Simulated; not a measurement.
Reactions of C4H6Zn, SMILES `C=[CH][Zn][CH]=C`.

Isolated molecules relaxed with PBE0-D4/def2-TZVP; ΔE leaves out vibrations. CCSD(T)/CBS adds triple-zeta CCSD(T) − MP2 to the extrapolated MP2 energy (def2 sets, frozen cores). This one scheme is used for every species, atoms too. For atomizations the MP2-based limit and the directly extrapolated one differ by several kJ/mol either way, and by 10 to 25 for some Ge, Se and Sn compounds, so smaller differences from it don't rank the levels. Functionals use def2-TZVPP. B3LYP here is the variant with VWN-RPA as its local correlation; programs differ in this. No spin–orbit coupling; open shells (•) take unrestricted orbitals. Spin–orbit coupling would lower the free atoms: a little for C. Bonds to Se, Zn are less sure, by a few kJ/mol each and by 10 to 20 or more in all where they break to atoms, as the def2 sets lack core-valence functions. Scalar relativity is left out up to krypton. Each species was taken in one conformer, which may not be the lowest.

| reaction | B3LYP-D4 (eV) | MP2/CBS(def2) (eV) | CCSD(T)/CBS(def2) (eV) |
| --- | --- | --- | --- |
| `C=[CH][Zn][CH]=C` + `[SiH3]N[SiH2]Cl` → `C=CN([SiH3])[SiH2]Cl` + `C=[CH][ZnH]` | 0.37 | 0.49 | 0.48 |
| `C=[CH][Zn][CH]=C` + H₂ → `C=[CH][ZnH]` + ethylene | -0.37 | -0.21 | -0.31 |
| `C=[CH][Zn][CH]=C` + `N[SiH3]` → `C=CN[SiH3]` + `C=[CH][ZnH]` | 0.14 | 0.33 | 0.30 |
| `C=[CH][Zn][CH]=C` → 4 C• + 6 H• + Zn (atom) | 43.22 | 44.01 | 43.21 |
| `C=[CH][Zn][CH]=C` + CH₄ → `C=[CH][Zn][CH3]` + ethylene | 0.09 | 0.07 | 0.06 |
| `C=[CH][Zn][CH]=C` + `CC(C)=[Se]` → `C=[CH][Zn][CH3]` + `C=CC(C)=[Se]` | -0.32 | -0.33 | -0.28 |
| `C=[CH][Zn][CH]=C` + `[SiH3]CS` → `C=CC([SiH3])S` + `C=[CH][ZnH]` | 0.10 | 0.15 | 0.16 |
| `C=[CH][Zn][CH]=C` → `C=[C]1C[CH2][Zn]1` | 1.01 | 0.91 | 0.98 |
| `C=[CH][Zn][CH]=C` + SiH₄ → `C=[CH][Zn][SiH3]` + ethylene | -0.40 | -0.30 | -0.38 |
| `C=[CH][Zn][CH]=C` + `Cl[SiH2]S[SiH2]Cl` → `C=[CH][ZnH]` + `C=C[SiH](Cl)S[SiH2]Cl` | -0.33 | -0.27 | -0.27 |

Largest T1 diagnostic: 0.017, for Zn (atom).

Wall times of runs on species here (2 to 14 atoms): PBE0-D4/def2-TZVPP single point (19 runs), 0.05 to 24 s each on 2 to 4 threads, plus one NVIDIA H100 GPU for 3 of the runs; PBE0-D4/def2-TZVP vibrational analysis (14 runs), 0.15 s to 3.4 min each on 2 to 4 threads, plus one NVIDIA H100 GPU for one of the runs. They ran on various AMD EPYC, Arm Neoverse and Intel Xeon processors (where recorded). Some hosts and some GPUs were shared, so the times are rough. The program was a development build.
